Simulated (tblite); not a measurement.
Parent: `[CH3:1][S:2][Si@@H:3]([NH2:4])[SiH2:5][SiH2:6][C:7]#[N:8]` with C1–S2–Si3–N4 -175°, S2–Si3–N4–H -29° and -169°, S2–Si3–Si5–Si6 -126°, Si3–Si5–Si6–C7 107°, C2H10N2SSi3.

The geometries are computed with GFN2-xTB (gas phase). One conformer each, not checked by frequencies here.

```json
{"coordinate of the parent": "C1–S2", "value": "1.816 Å"}
{"coordinate of the parent": "S2–Si3", "value": "2.156 Å"}
{"coordinate of the parent": "Si3–N4", "value": "1.719 Å"}
{"coordinate of the parent": "Si3–Si5", "value": "2.320 Å"}
{"coordinate of the parent": "Si5–Si6", "value": "2.322 Å"}
{"coordinate of the parent": "Si6–C7", "value": "1.866 Å"}
{"coordinate of the parent": "C7≡N8", "value": "1.146 Å"}
{"coordinate of the parent": "C1–S2–Si3", "value": "98.7°"}
{"coordinate of the parent": "S2–Si3–N4", "value": "102.1°"}
{"coordinate of the parent": "S2–Si3–Si5", "value": "112.8°"}
{"coordinate of the parent": "N4–Si3–Si5", "value": "107.5°"}
{"coordinate of the parent": "Si3–Si5–Si6", "value": "115.5°"}
{"coordinate of the parent": "Si5–Si6–C7", "value": "110.3°"}
{"coordinate of the parent": "Si6–C7–N8", "value": "178.4°"}
```

Q: How does the shared frame change in `[CH3:1][S:2][Si@@H:3]([NH2:4])[SiH2:5][CH2:6][C:7]#[N:8]` with C1–S2–Si3–N4 -61°, S2–Si3–N4–H -43° and 178°, S2–Si3–Si5–C6 -127°, Si3–Si5–C6–C7 -47°, C3H10N2SSi2? Atoms pair as C1 = C1, S2 = S2, Si3 = Si3, N4 = N4, Si5 = Si5 (parent first).

A: 
| parent | relative | value in the relative | change |
| --- | --- | --- | --- |
| C1–S2 | C1–S2 | 1.820 Å | +0.004 |
| S2–Si3 | S2–Si3 | 2.161 Å | +0.005 |
| Si3–N4 | Si3–N4 | 1.723 Å | +0.004 |
| Si3–Si5 | Si3–Si5 | 2.317 Å | -0.003 |
| C1–S2–Si3 | C1–S2–Si3 | 100.3° | +1.6 |
| S2–Si3–N4 | S2–Si3–N4 | 104.8° | +2.7 |
| S2–Si3–Si5 | S2–Si3–Si5 | 112.8° | 0.0 |
| N4–Si3–Si5 | N4–Si3–Si5 | 107.5° | 0.0 |

Of the parent's bonds, C1–S2, S2–Si3 and Si3–N4 change most and about equally (+0.004 to +0.005 Å). Bonds of the relative outside the shared frame: Si5–C6 1.933, C6–C7 1.422, C7≡N8 1.146 Å. Point group C1 → C1.

Cost: of two timed runs behind this (GFN2-xTB geometry optimisation; inputs of 18 atoms), the shorter took 2.4 s of wall time and the longer 9.8 s, on one thread of Arm Neoverse N1 or Intel Xeon at 2.5 GHz. The hosts were shared with other jobs.
